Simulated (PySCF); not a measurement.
Intended: C₄H₄N, charge -1, singlet, geometry from GFN2-xTB (in this run its highest filled SCF level lies above zero, so its values depend strongly on the basis, on diffuse functions most of all), PySCF with CCSD/STO-3G.

Input for PySCF:
```python
from pyscf import gto, scf, cc

mol = gto.Mole()
mol.atom = '''
    H    -0.00206189    0.03049081    2.12624397
    N    -0.00126690    0.06226066    1.11454632
    C    -0.00536836    1.24878006    0.38025704
    C     0.00402321   -1.07819475    0.34249460
    C    -0.00216324    0.74976132   -0.93377641
    C     0.00353821   -0.66177312   -0.96168226
    H     0.00762357   -2.07251365    0.77880786
    H    -0.00381748    1.36563644   -1.83533637
    H     0.00694517   -1.31087927   -1.83529748
'''
mol.basis = 'sto-3g'
mol.charge = -1
mol.verbose = 4
mol.build()

mf = scf.RHF(mol)
mf.max_cycle = 4
mf.kernel()

mycc = cc.CCSD(mf)
mycc.kernel()
print('E(CCSD) = %.10f' % mycc.e_tot)
mf.analyze()
```

The log (banner, timings and long lists left out):

```
 ** Mulliken pop  **
pop of  0 H 1s            0.92144
pop of  1 N 1s            1.99987
pop of  1 N 2s            1.26178
pop of  1 N 2px           1.65484
pop of  1 N 2py           1.17552
pop of  1 N 2pz           1.07441
pop of  2 C 1s            1.99984
pop of  2 C 2s            1.45734
pop of  2 C 2px           0.71679
pop of  2 C 2py           1.22321
pop of  2 C 2pz           0.93172
pop of  3 C 1s            1.99984
pop of  3 C 2s            1.01537
pop of  3 C 2px           1.24383
pop of  3 C 2py           0.89072
pop of  3 C 2pz           0.97381
pop of  4 C 1s            1.99982
pop of  4 C 2s            1.02896
pop of  4 C 2px           1.27577
pop of  4 C 2py           0.93352
pop of  4 C 2pz           0.99737
pop of  5 C 1s            1.99982
pop of  5 C 2s            1.02605
pop of  5 C 2px           1.10876
pop of  5 C 2py           1.02047
pop of  5 C 2pz           0.96411
pop of  6 H 1s            1.02503
pop of  7 H 1s            1.05160
pop of  8 H 1s            1.02840
 ** Mulliken atomic charges  **
charge of    0H =      0.07856
charge of    1N =     -0.16642
charge of    2C =     -0.32890
charge of    3C =     -0.12357
charge of    4C =     -0.23544
charge of    5C =     -0.11921
charge of    6H =     -0.02503
charge of    7H =     -0.05160
charge of    8H =     -0.02840

WARN: System has nonzero charge -1; the dipole moment is origin-dependent.
Location of origin: [0. 0. 0.]

Dipole moment(X, Y, Z, Debye):  0.01271, -3.38468,  0.98278
```

### Question
Why isn't this the intended calculation, and what should change?

### Answer
max_cycle is too small for the SCF. The run doesn't converge: `SCF not converged.`. Mend: leave the default of 50.
```diff
 mf = scf.RHF(mol)
-mf.max_cycle = 4
 mf.kernel()
```
The mended run converges to -205.74062 Eh.
